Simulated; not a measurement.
The numbers below are computed, except where a source is named.
Species: the einsteinium ion Es17+. Configuration: [Hg] 5f2.

Level of theory: non-relativistic Kohn-Sham, LB94 model potential, spin-polarised, spherical densities, point nucleus; open shells are filled with parallel spins first (spin-orbit coupling, left out, can overturn this in heavy ions); relativity is left out, which matters for an element this heavy (a radial shooting solver on a logarithmic mesh with Libxc functionals).

Energy parts (eV):
part                   energy
kinetic             830055.12
electron-nucleus  -1939247.34
Hartree             293285.35
(The LB94 potential has no energy functional, so no total or exchange-correlation energy is given.)

Orbitals (lengths in bohr, moments of r in powers of bohr):
\begin{tabular}{lrrr}
orbital & occ. & eigenvalue (eV) & <r> \\ \hline
1s down & 1 & -117600.3 & 0.01526 \\
1s up & 1 & -117600.3 & 0.01526 \\
2s down & 1 & -21019.37 & 0.06366 \\
2s up & 1 & -21019.34 & 0.06366 \\
2p down & 3 & -20407.33 & 0.05362 \\
2p up & 3 & -20407.31 & 0.05362 \\
3s up & 1 & -5703.206 & 0.1575 \\
3s down & 1 & -5702.910 & 0.1575 \\
3p up & 3 & -5396.806 & 0.1490 \\
3p down & 3 & -5396.559 & 0.1490 \\
3d up & 5 & -4821.936 & 0.1287 \\
3d down & 5 & -4821.805 & 0.1287 \\
4s up & 1 & -1759.979 & 0.3316 \\
4s down & 1 & -1759.899 & 0.3316 \\
4p up & 3 & -1614.084 & 0.3296 \\
4p down & 3 & -1613.984 & 0.3296 \\
4d up & 5 & -1340.682 & 0.3227 \\
4d down & 5 & -1340.522 & 0.3228 \\
4f up & 7 & -959.6920 & 0.3034 \\
4f down & 7 & -959.4034 & 0.3035 \\
5s up & 1 & -648.2855 & 0.6564 \\
5s down & 1 & -647.6746 & 0.6558 \\
5p up & 3 & -587.6904 & 0.6751 \\
5p down & 3 & -587.0180 & 0.6744 \\
5d up & 5 & -478.8350 & 0.7186 \\
5d down & 5 & -478.0404 & 0.7176 \\
5f up & 2 & -342.7196 & 0.8144 \\
5f down & 0 & -341.7385 & 0.8128 \\
6s up & 1 & -323.6518 & 1.195 \\
6s down & 1 & -322.3486 & 1.196 \\
\end{tabular}

The highest occupied level is 6s down at -322.35 eV. The configuration is held as typed, so some empty levels lie below it. The electron density at the nucleus is 7.026e+05 e/bohr^3. For comparison, the ionisation energy in NIST's Atomic Spectra Database is 342 eV (theoretical). In exact Kohn-Sham theory the highest level is minus the ionisation energy, but local and semilocal functionals leave it too shallow, through self-interaction and a potential that decays too fast; potentials with the right tail come closer. Spin moment in Bohr magnetons: 2. The density falls to 0.001 e/bohr^3 at r = 2.21 bohr. Summed over all electrons, <r^2> = 18.59 bohr^2, which gives a Langevin (diamagnetic) susceptibility term of -14.7 x 10^-6 cm^3/mol. The spin density at the nucleus is -1.182 e/bohr^3 (1s 0.005, 2s 0.019, 3s -0.902, 4s 1.492, 5s -2.027, 6s 0.231).

Run time: the run behind this took 0.31 s of wall time on one thread (processor not recorded).
